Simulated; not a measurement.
Values are calculated unless marked as measured or tabulated.
Species: Ho4+. Configuration: [Xe] 4f8.5 5f0.5 (fractional occupations, a model configuration). Level of theory: scalar-relativistic Kohn-Sham, LDA (Slater exchange, Perdew-Wang correlation), spin-unpolarised, spherical densities, finite nucleus; Fermi nuclear charge, rms radius 5.2022 fm (a radial shooting solver on a logarithmic mesh with Libxc functionals).

Unscreened Slater integrals over Kohn-Sham orbitals (cm^-1). Empty in this configuration: 5d.

\begin{tabular}{lr}
integral & value \\ \hline
F0(5f,5f) & 57339 \\
F2(5f,5f) & 30586 \\
F4(5f,5f) & 20309 \\
F6(5f,5f) & 14988 \\
F0(5f,4f) & 75591 \\
F2(5f,4f) & 9793.1 \\
F4(5f,4f) & 3869.8 \\
F6(5f,4f) & 2385.5 \\
G0(5f,4f) & 3571.2 \\
G2(5f,4f) & 3587.4 \\
G4(5f,4f) & 2586.8 \\
G6(5f,4f) & 1950.8 \\
F0(5f,5p) & 72093 \\
F2(5f,5p) & 19754 \\
G2(5f,5p) & 8067.2 \\
G4(5f,5p) & 5584.1 \\
F0(5f,5s) & 72841 \\
G3(5f,5s) & 3789.1 \\
F0(5f,5d) & 69714 \\
F2(5f,5d) & 26668 \\
F4(5f,5d) & 15167 \\
G1(5f,5d) & 24162 \\
G3(5f,5d) & 14904 \\
G5(5f,5d) & 10589 \\
F0(4f,4f) & 278540 \\
F2(4f,4f) & 133640 \\
F4(4f,4f) & 84084 \\
F6(4f,4f) & 60558 \\
F0(4f,5p) & 172430 \\
F2(4f,5p) & 58492 \\
G2(4f,5p) & 27817 \\
G4(4f,5p) & 22160 \\
F0(4f,5s) & 191340 \\
G3(4f,5s) & 33118 \\
F0(4f,5d) & 136160 \\
F2(4f,5d) & 35916 \\
F4(4f,5d) & 17731 \\
G1(4f,5d) & 15237 \\
G3(4f,5d) & 13156 \\
G5(4f,5d) & 10234 \\
F0(5p,5p) & 142930 \\
F2(5p,5p) & 77478 \\
F0(5p,5s) & 151710 \\
G1(5p,5s) & 102130 \\
F0(5p,5d) & 121220 \\
F2(5p,5d) & 61034 \\
G1(5p,5d) & 73002 \\
G3(5p,5d) & 45521 \\
F0(5s,5s) & 162930 \\
F0(5s,5d) & 125860 \\
G2(5s,5d) & 48093 \\
F0(5d,5d) & 107960 \\
F2(5d,5d) & 57540 \\
F4(5d,5d) & 38583 \\
\end{tabular}

Derived for the open shells (J is the average intra-shell exchange parameter used in DFT+U). 4f: F4/F2 = 0.629, F6/F2 = 0.453, J = (286 F2 + 195 F4 + 250 F6)/6435 = 10840 cm^-1. 5f: F4/F2 = 0.664, F6/F2 = 0.490, J = (286 F2 + 195 F4 + 250 F6)/6435 = 2557 cm^-1.

The run behind this needed 0.13 s (wall time) on one thread (processor not recorded).
